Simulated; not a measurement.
Computed with PBE-D3(BJ)/def2-SVP // B3LYP-D3(BJ)/def2-SVP. Isolated molecules, 0 K electronic values unless said otherwise.  In the def2 sets, heavy atoms carry core potentials.

Reference species: adamantane-like cage (HSn)3(trifluoromethylSn)O6 (neutral, multiplicity 1).

- dipole moment: 1.60 D
- HOMO–LUMO gap: 3.66 eV
- HOMO: -6.64 eV

Changed species: adamantane-like cage (HSn)3(tert-butylSn)O6 (Y = tert-butyl; the reference has Y = trifluoromethyl).

Task: Predict the effect on the dipole moment, HOMO–LUMO gap and HOMO.

Result: the dipole moment reverses direction along the Sn–Y axis (the trifluoromethyl side is the negative end, the tert-butyl side the positive end) and its magnitude increases from 1.60 D to 2.33 D; the HOMO–LUMO gap increases by 0.05 eV, to 3.71 eV; the HOMO rises by 0.41 eV, to -6.23 eV.
